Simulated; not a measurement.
Results of a calculation; reference values are marked as such.
Question: Excited configurations of the protactinium ion Pa2+: one electron is placed in a higher orbital outside [Rn] 5f2. The ground configuration is [Rn] 5f2 6d1. Code: a radial shooting solver on a logarithmic mesh with Libxc functionals. Model: scalar-relativistic Kohn-Sham, PBE, spin-unpolarised, spherical densities, finite nucleus; Fermi nuclear charge, rms radius 5.6995 fm. Excitation = E - E(ground); binding = E(ion) - E, where the ion is the core of charge +3; n* = 3/sqrt(2 binding) in atomic units, and the quantum defect is n - n*.

| outer orbital | excitation (eV) | binding (eV) | n* | quantum defect | eigenvalue (eV) | <r> (bohr) |
|---|---|---|---|---|---|---|
| 6f | 10.238 | 7.650 | 4.001 | 1.999 | -6.104 | 6.105 |
| 7s | -0.488 | 18.377 | 2.581 | 4.419 | -15.380 | 3.544 |
| 7d | 9.045 | 8.843 | 3.721 | 3.279 | -7.392 | 6.260 |
| 7f | 12.791 | 5.098 | 4.901 | 2.099 | -4.235 | 10.38 |

Estimate the row for 7p.

Answer: excitation (eV) 4.321; binding (eV) 13.567; n* 3.004; quantum defect 3.996; eigenvalue (eV) -11.303; <r> (bohr) 4.443. The Delta-SCF ionisation energy is 17.888 eV (NIST Atomic Spectra Database: 18.6 eV, semi-empirical). Self-interaction in the functional shifts the binding energies and quantum defects, so they are the method's values and not measured ones. Spin polarisation and multiplet splitting are left out, so open shells lie too high by an amount that depends on their filling. Spin-orbit splitting is averaged out at the scalar-relativistic level. A negative excitation energy means that this level of theory puts the configuration below the NIST ground configuration.

Beside tabulated values, note that spin-unpolarised runs miss the spin-polarisation part of the exchange energy of open shells, and scalar-relativistic runs lack spin-orbit coupling.

Run times: 7 timed runs behind this needed 0.2 to 0.33 s of wall time each (median 0.28 s), on one thread (processor not recorded).
